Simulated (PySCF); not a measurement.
## ²⁹Si chemical shifts

- coordinates at the GFN2-xTB level
- PBE0/pcSseg-1 with gauge-including orbitals
- run in PySCF 2.14.0 with density-fitted response routines
- non-relativistic, in vacuum, equivalent nuclei averaged, one conformer

Shieldings were converted by a linear fit to measured shifts: ²⁹Si (scatter 8.9 ppm rms, 25.8 ppm with the 6 outliers that the fit left out vs TMS, solution or neat liquid). Occasional misses reach two or three times the rms, and more in compound classes unlike the fitted ones.

Task: Give the ²⁹Si shifts of `N#C[C@]1(C(F)F)CO[SiH2]C1`, `C[Si](C)(C)c1cncpc1`, `C=C[C@@H](/C=N/C)O[SiH2]C#N`, `C[SiH2][Si@@]1([SiH3])CN[SiH2]S1`, `C=C[Si@@H](S[SiH3])N([SiH3])[SiH3]`, `C[C@H](O)C[SiH2][SiH2]CF`, `CN1C[SiH2][Si@@H]([SiH3])S[SiH2]1`, `CN[Si@@H]1[SiH2][SiH2]S[Si@H]1C`, `C[SiH2][C@@H]1[SiH2]N[SiH2][SiH2]S1`, `CN1C[Si@@H](S)[Si@@H]([SiH3])[SiH2]1`.

Result: 
```
                                                         compound                                               environment  δ (ppm)
                                        N#C[C@]1(C(F)F)CO[SiH2]C1         silicon bonded to C, O, 2 H, in a 5-membered ring     -5.8
                                              C[Si](C)(C)c1cncpc1                                     silicon bonded to 4 C     -7.3
                                      C=C[C@@H](/C=N/C)O[SiH2]C#N                               silicon bonded to C, O, 2 H    -55.9
    [CH3:1][SiH2:2][Si@@:3]1([SiH3:4])[CH2:5][NH:6][SiH2:7][S:8]1   Si3: silicon bonded to C, S, 2 Si, in a 5-membered ring     -7.1
    [CH3:1][SiH2:2][Si@@:3]1([SiH3:4])[CH2:5][NH:6][SiH2:7][S:8]1    Si7: silicon bonded to N, S, 2 H, in a 5-membered ring    -12.4
    [CH3:1][SiH2:2][Si@@:3]1([SiH3:4])[CH2:5][NH:6][SiH2:7][S:8]1                         Si2: silicon bonded to C, Si, 2 H    -64.2
    [CH3:1][SiH2:2][Si@@:3]1([SiH3:4])[CH2:5][NH:6][SiH2:7][S:8]1                            Si4: silicon bonded to Si, 3 H    -95.7
    [CH2:1]=[CH:2][Si@@H:3]([S:4][SiH3:5])[N:6]([SiH3:7])[SiH3:8]                         Si3: silicon bonded to C, N, S, H    -13.5
    [CH2:1]=[CH:2][Si@@H:3]([S:4][SiH3:5])[N:6]([SiH3:7])[SiH3:8]                      Si7/8: silicon bonded to N, 3 H (×2)    -50.1
    [CH2:1]=[CH:2][Si@@H:3]([S:4][SiH3:5])[N:6]([SiH3:7])[SiH3:8]                             Si5: silicon bonded to S, 3 H    -56.1
        [CH3:1][C@H:2]([OH:3])[CH2:4][SiH2:5][SiH2:6][CH2:7][F:8]                         Si6: silicon bonded to C, Si, 2 H    -67.1
        [CH3:1][C@H:2]([OH:3])[CH2:4][SiH2:5][SiH2:6][CH2:7][F:8]                         Si5: silicon bonded to C, Si, 2 H    -75.4
    [CH3:1][N:2]1[CH2:3][SiH2:4][Si@@H:5]([SiH3:6])[S:7][SiH2:8]1    Si8: silicon bonded to N, S, 2 H, in a 6-membered ring    -27.9
    [CH3:1][N:2]1[CH2:3][SiH2:4][Si@@H:5]([SiH3:6])[S:7][SiH2:8]1   Si5: silicon bonded to S, 2 Si, H, in a 6-membered ring    -55.2
    [CH3:1][N:2]1[CH2:3][SiH2:4][Si@@H:5]([SiH3:6])[S:7][SiH2:8]1   Si4: silicon bonded to C, Si, 2 H, in a 6-membered ring    -71.4
    [CH3:1][N:2]1[CH2:3][SiH2:4][Si@@H:5]([SiH3:6])[S:7][SiH2:8]1                            Si6: silicon bonded to Si, 3 H    -99.5
     [CH3:1][NH:2][Si@@H:3]1[SiH2:4][SiH2:5][S:6][Si@H:7]1[CH3:8]  Si7: silicon bonded to C, S, Si, H, in a 5-membered ring    -17.6
     [CH3:1][NH:2][Si@@H:3]1[SiH2:4][SiH2:5][S:6][Si@H:7]1[CH3:8]   Si3: silicon bonded to N, 2 Si, H, in a 5-membered ring    -31.6
     [CH3:1][NH:2][Si@@H:3]1[SiH2:4][SiH2:5][S:6][Si@H:7]1[CH3:8]   Si5: silicon bonded to S, Si, 2 H, in a 5-membered ring    -41.3
     [CH3:1][NH:2][Si@@H:3]1[SiH2:4][SiH2:5][S:6][Si@H:7]1[CH3:8]    Si4: silicon bonded to 2 Si, 2 H, in a 5-membered ring   -121.0
     [CH3:1][SiH2:2][C@@H:3]1[SiH2:4][NH:5][SiH2:6][SiH2:7][S:8]1    Si4: silicon bonded to C, N, 2 H, in a 6-membered ring    -34.6
     [CH3:1][SiH2:2][C@@H:3]1[SiH2:4][NH:5][SiH2:6][SiH2:7][S:8]1                           Si2: silicon bonded to 2 C, 2 H    -44.1
     [CH3:1][SiH2:2][C@@H:3]1[SiH2:4][NH:5][SiH2:6][SiH2:7][S:8]1   Si6: silicon bonded to N, Si, 2 H, in a 6-membered ring    -59.4
     [CH3:1][SiH2:2][C@@H:3]1[SiH2:4][NH:5][SiH2:6][SiH2:7][S:8]1   Si7: silicon bonded to S, Si, 2 H, in a 6-membered ring    -66.4
[CH3:1][N:2]1[CH2:3][Si@@H:4]([SH:5])[Si@@H:6]([SiH3:7])[SiH2:8]1  Si4: silicon bonded to C, S, Si, H, in a 5-membered ring    -14.4
[CH3:1][N:2]1[CH2:3][Si@@H:4]([SH:5])[Si@@H:6]([SiH3:7])[SiH2:8]1   Si8: silicon bonded to N, Si, 2 H, in a 5-membered ring    -33.3
[CH3:1][N:2]1[CH2:3][Si@@H:4]([SH:5])[Si@@H:6]([SiH3:7])[SiH2:8]1                            Si7: silicon bonded to Si, 3 H   -102.1
[CH3:1][N:2]1[CH2:3][Si@@H:4]([SH:5])[Si@@H:6]([SiH3:7])[SiH2:8]1      Si6: silicon bonded to 3 Si, H, in a 5-membered ring   -123.1
```

Time and hardware: 10 timed runs behind this (PBE0/pcSseg-1 NMR shielding; inputs of 17 to 22 atoms) needed 39 s to 2.2 min of wall time each (median 96 s), on one thread of Arm Neoverse N1 or Arm Neoverse V1 (where recorded). Some hosts were shared with other jobs, which can slow a run.
